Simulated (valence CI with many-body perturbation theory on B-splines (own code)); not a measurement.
Which ion has this spectrum?

A relativistic CI+MBPT calculation for an atom or ion with 32 electrons gives these levels (eV):

```csv
J,Parity,E,g
0,even,0.0,
1,even,516.5,1.49
2,even,522.8,1.16
2,odd,692.3,1.51
1,odd,714.2,1.11
2,odd,768.3,0.75
1,odd,798.8,0.84
2,odd,885.9,1.28
3,odd,887.8,1.10
1,even,946.0,0.47
2,even,952.5,1.11
2,even,1044.4,1.32
0,even,1058.7,
3,even,1059.5,1.33
```

The energies are calculated, and their last digits are not significant.

(1) Which is it?
A. Rf72+
B. Cf66+
C. Md69+
D. Lr71+

Answers

(1) C. Md69+, ground level (4s^2 4p1/2^2) J=0.

The calculation behind this took 69 s of wall time on one thread of AMD EPYC 9R45 (Zen 5). The host was shared with other jobs, which can slow a run.
